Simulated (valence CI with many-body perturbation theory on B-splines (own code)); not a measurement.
## Es¹⁶⁺: E2, M1 decay

Method: configuration interaction combined with many-body perturbation theory (CI+MBPT): five valence electrons over a frozen Dirac-Fock core [Xe] 4f14 5d10, a basis of 7 s, 7 p, 7 d, 7 f, 4 g, 2 h functions for each j, with the one-electron correlation potential Σ1, the two-electron term Σ2, the three-electron term Σ3, Breit, model QED; selected CI, second order for the rest, scaled by the run's own slope (own B-spline code, finite nucleus).

No measured levels were compared; by estimate terms of the open shell hold to a few per cent of their energy, and close levels can change places; configurations with another count of f electrons can be misplaced by thousands of cm⁻¹. Among the levels kept, up to 1500 cm⁻¹ of a level comes from second order outside the variational space, and about a tenth of that is noise between levels of different J, which matters for small intervals. The lowest computed level is not the ground level that NIST lists (°, for many ions itself from theory).

Lines 1 to 50 of 120 in falling wavelength, among levels below 295390 cm⁻¹, chosen from the decays that carry over 1 % of a level's rate. Wavelengths and rates use the calculated energies, so an error of 2000 cm⁻¹ moves a line at 27150 Å by 54 % and its rate by three times that or more. Electric multipoles are in the length gauge, E1 and E2 with the static RPA response of the core. S is in atomic units (e²a₀⁴ for E2 and M2, e²a₀⁶ for E3), for M1 in squared Bohr magnetons. Weak lines are less certain than strong ones. Lines between different terms over intervals too small for the method are left out, as are lines whose strength nearly cancels. Where a level lies close to another of its J and parity, the split of strength between their lines is uncertain.

Levels are named by their leading jj configuration (3d3/2^4 stands for four electrons in 3d with j = 3/2), which in mixed levels can hold well under half, so a name can repeat and another be missing. Letters in brackets count levels of one name in rising energy.

```tsv
λ vac (Å)	Upper	Lower	Type	A (s⁻¹)	S (a.u.)
27150	(5f5/2^3 6s^2) J=5/2	(5f5/2^2 5f7/2 6s^2) J=3/2 [a]	M1	4.46e-01	1.99e+00
21110	(5f5/2^2 5f7/2 6s^2) J=15/2 [a]	(5f5/2 5f7/2 6s^2 6p1/2) J=13/2	M1	4.23e-01	2.36e+00
18850	(5f5/2^2 5f7/2 6s^2) J=3/2 [a]	(5f5/2 5f7/2 6s^2 6p1/2) J=3/2 [a]	M1	1.98e+00	1.97e+00
17390	(5f5/2^2 6s^2 6p1/2) J=3/2	(5f5/2^2 6s^2 6p1/2) J=5/2	M1	3.38e-03	2.64e-03
17390	(5f5/2^2 6s^2 6p1/2) J=3/2	(5f5/2^2 6s^2 6p1/2) J=5/2	E2	9.06e-05	5.15e-01
16490	(5f5/2 5f7/2 6s^2 6p1/2) J=3/2 [b]	(5f5/2^2 6s^2 6p1/2) J=1/2	M1	1.86e+00	1.24e+00
15330	(5f5/2^2 5f7/2 6s^2) J=7/2 [c]	(5f5/2^2 5f7/2 6s^2) J=5/2 [b]	M1	1.62e+00	1.73e+00
14980	(5f5/2^2 6s^2 6p1/2) J=5/2	(5f5/2^2 6s^2 6p1/2) J=9/2	E2	3.97e-05	1.60e-01
14480	(5f5/2 5f7/2 6s^2 6p1/2) J=7/2 [a]	(5f5/2 6s^2 6p1/2^2) J=5/2	M1	3.89e+00	3.50e+00
14150	(5f5/2 6s^2 6p1/2^2) J=5/2	(5f5/2^2 6s^2 6p1/2) J=7/2	M1	7.97e-02	5.02e-02
12480	(5f5/2^3 6s^2) J=5/2	(5f5/2 5f7/2 6s^2 6p1/2) J=7/2 [b]	M1	2.01e-01	8.69e-02
12190	(5f5/2^2 6s^2 6p1/2) J=7/2	(5f5/2^2 6s^2 6p1/2) J=5/2	M1	2.02e-02	1.09e-02
11930	(5f5/2^2 5f7/2 6s^2) J=13/2	(5f5/2^2 5f7/2 6s^2) J=11/2	M1	5.83e+00	5.15e+00
11810	(5f5/2 5f7/2 6s^2 6p1/2) J=1/2	(5f5/2^2 6s^2 6p1/2) J=1/2	M1	8.98e+00	1.10e+00
11130	(5f5/2^3 6s^2) J=5/2	(5f5/2 5f7/2 6s^2 6p1/2) J=3/2 [a]	M1	1.14e+00	3.49e-01
10840	(5f5/2 5f7/2 6s^2 6p1/2) J=11/2 [b]	(5f5/2 5f7/2 6s^2 6p1/2) J=9/2 [b]	M1	7.73e+00	4.38e+00
10820	(5f5/2^2 5f7/2 6s^2) J=5/2 [a]	(5f5/2^2 5f7/2 6s^2) J=3/2 [a]	M1	9.43e+00	2.66e+00
10500	(5f5/2 6s^2 6p1/2^2) J=5/2	(5f5/2^2 6s^2 6p1/2) J=3/2	M1	1.28e+00	3.31e-01
10110	(5f5/2^2 6s^2 6p1/2) J=1/2	(5f5/2 5f7/2 6s^2 6p1/2) J=3/2 [a]	M1	1.88e+00	1.44e-01
8968	(5f5/2^2 5f7/2 6s^2) J=15/2 [a]	(5f5/2^2 5f7/2 6s^2) J=13/2	M1	2.22e+01	9.51e+00
8724	(5f5/2 5f7/2 6s^2 6p1/2) J=11/2 [b]	(5f5/2^2 5f7/2 6s^2) J=11/2	M1	6.08e-01	1.80e-01
8330	(5f5/2^3 6s^2) J=9/2	(5f5/2^2 6s^2 6p1/2) J=9/2	M1	4.73e-01	1.01e-01
8068	(5f5/2^2 5f7/2 6s^2) J=7/2 [c]	(5f5/2^3 6s^2) J=5/2	M1	4.56e+01	7.11e+00
7695	(5f5/2 5f7/2 6s^2 6p1/2) J=11/2 [a]	(5f5/2^3 6s^2) J=9/2	M1	1.35e+01	2.73e+00
7660	(5f5/2 5f7/2 6s^2 6p1/2) J=1/2	(5f5/2^2 5f7/2 6s^2) J=3/2 [a]	M1	3.22e+00	1.07e-01
7537	(5f5/2^2 5f7/2 6s^2) J=7/2 [a]	(5f5/2 5f7/2 6s^2 6p1/2) J=9/2 [b]	M1	3.36e+00	4.26e-01
7400	(5f5/2 5f7/2 6s^2 6p1/2) J=9/2 [a]	(5f5/2^2 6s^2 6p1/2) J=7/2	M1	2.96e+01	4.45e+00
7385	(5f5/2^3 6s^2) J=5/2	(5f5/2 5f7/2 6s^2 6p1/2) J=7/2 [a]	M1	1.96e-01	1.76e-02
7203	(5f5/2^2 5f7/2 6s^2) J=5/2 [b]	(5f5/2 5f7/2 6s^2 6p1/2) J=7/2 [b]	M1	1.16e+01	9.66e-01
7156	(5f5/2 5f7/2 6s^2 6p1/2) J=7/2 [a]	(5f5/2^2 6s^2 6p1/2) J=7/2	M1	5.29e+00	5.75e-01
7077	(5f5/2 5f7/2 6s^2 6p1/2) J=11/2 [b]	(5f5/2 5f7/2 6s^2 6p1/2) J=9/2 [a]	M1	1.73e+01	2.73e+00
6924	(5f5/2^2 5f7/2 6s^2) J=13/2	(5f5/2 5f7/2 6s^2 6p1/2) J=11/2 [a]	M1	4.21e+01	7.26e+00
6877	(5f5/2^2 5f7/2 6s^2) J=5/2 [a]	(5f5/2 5f7/2 6s^2 6p1/2) J=3/2 [a]	M1	8.37e+00	6.06e-01
6842	(5f5/2 5f7/2^2 6s^2) J=13/2 [a]	(5f5/2^2 5f7/2 6s^2) J=13/2	M1	2.11e+01	3.51e+00
6760	(5f5/2 5f7/2 6s^2 6p1/2) J=13/2	(5f5/2^2 5f7/2 6s^2) J=11/2	M1	7.48e+01	1.20e+01
6720	(5f5/2^2 6s^2 6p1/2) J=7/2	(5f5/2^2 6s^2 6p1/2) J=9/2	M1	1.41e+00	1.27e-01
6548	(5f5/2 6s^2 6p1/2^2) J=5/2	(5f5/2^2 6s^2 6p1/2) J=5/2	M1	4.91e+00	3.07e-01
6532	(5f7/2^2 6s^2 6p1/2) J=11/2	(5f5/2 5f7/2 6s^2 6p1/2) J=11/2 [b]	M1	2.25e+01	2.79e+00
6266	(5f5/2 5f7/2 6s^2 6p1/2) J=3/2 [b]	(5f5/2 5f7/2 6s^2 6p1/2) J=3/2 [a]	M1	7.79e+00	2.84e-01
6128	(5f5/2^2 5f7/2 6s^2) J=5/2 [b]	(5f5/2 5f7/2 6s^2 6p1/2) J=5/2	M1	3.45e+00	1.76e-01
6101	(5f5/2 5f7/2 6s^2 6p1/2) J=9/2 [a]	(5f5/2^3 6s^2) J=9/2	M1	1.11e+01	9.37e-01
5966	(5f5/2^2 5f7/2 6s^2) J=3/2 [a]	(5f5/2 6s^2 6p1/2^2) J=5/2	M1	2.47e+00	7.76e-02
5935	(5f5/2 5f7/2 6s^2 6p1/2) J=7/2 [a]	(5f5/2^3 6s^2) J=9/2	M1	4.51e+00	2.80e-01
5810	(5f5/2^2 5f7/2 6s^2) J=7/2 [b]	(5f5/2 5f7/2 6s^2 6p1/2) J=9/2 [b]	M1	3.22e+00	1.87e-01
5740	(5f5/2 5f7/2 6s^2 6p1/2) J=3/2 [b]	(5f5/2 5f7/2 6s^2 6p1/2) J=5/2	M1	1.07e+01	3.00e-01
5706	(5f5/2 5f7/2 6s^2 6p1/2) J=11/2 [b]	(5f5/2 5f7/2 6s^2 6p1/2) J=11/2 [a]	M1	2.52e+00	2.09e-01
5582	(5f5/2^2 5f7/2 6s^2) J=9/2 [a]	(5f5/2 5f7/2 6s^2 6p1/2) J=9/2 [a]	M1	3.06e+00	1.97e-01
5447	(5f5/2 5f7/2 6s^2 6p1/2) J=1/2	(5f5/2 5f7/2 6s^2 6p1/2) J=3/2 [a]	M1	5.36e+00	6.43e-02
5429	(5f5/2 5f7/2 6s^2 6p1/2) J=9/2 [b]	(5f5/2^2 6s^2 6p1/2) J=7/2	M1	4.81e+01	2.85e+00
5386	(5f5/2^2 5f7/2 6s^2) J=7/2 [b]	(5f5/2 5f7/2 6s^2 6p1/2) J=5/2	M1	5.74e+01	2.66e+00
```

Time and hardware: the calculation behind this needed 23 min of wall time on one thread of Intel Xeon at 2.3 GHz. The host was shared, so the time is rough.
